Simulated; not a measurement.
Polarisability of the astatine ion At6+, [Xe] 4f14 5d10 6s1, at imaginary frequency. All-electron calculation, scalar-relativistic Kohn-Sham, LB94 model potential, spin-polarised, spherical densities, finite nucleus; open shells are filled with parallel spins first (spin-orbit coupling, left out, can overturn this in heavy ions); Fermi nuclear charge, rms radius 5.5391 fm. Program: a radial shooting solver on a logarithmic mesh with Libxc functionals. Response by self-consistent Sternheimer equations with the Hartree and adiabatic LDA kernel, the relativistic mass of each level held fixed and spin-orbit coupling left out.

| w (hartree) | alpha1(iw) (bohr^3) | alpha2(iw) (bohr^5) |
|---|---|---|
| 0.00266 | 3.702 | 6.122 |
| 0.0143 | 3.701 | 6.122 |
| 0.0360 | 3.697 | 6.119 |
| 0.0697 | 3.684 | 6.110 |
| 0.118 | 3.651 | 6.087 |
| 0.186 | 3.580 | 6.037 |
| 0.280 | 3.445 | 5.935 |
| 0.413 | 3.214 | 5.736 |
| 0.605 | 2.872 | 5.373 |
| 0.892 | 2.437 | 4.767 |
| 1.35 | 1.945 | 3.875 |
| 2.12 | 1.403 | 2.776 |
| 3.59 | 0.8301 | 1.654 |
| 6.94 | 0.3492 | 0.7037 |
| 17.5 | 0.08966 | 0.1517 |

Static values: alpha1 = 3.702 bohr^3 (0.5485 angstrom^3; uncoupled 6.052), alpha2 = 6.122 bohr^5, alpha3 = 23.12 bohr^7. C6 = 15.69, C8 = 146.5, triple-dipole C9 = 38.11 atomic units. One-pole (London) frequency 4 C6 / (3 alpha1^2) = 1.526 hartree, against 3.369 for minus the highest occupied eigenvalue.

Time and hardware: the run behind this took 1.4 s of wall time on one thread (processor not recorded).
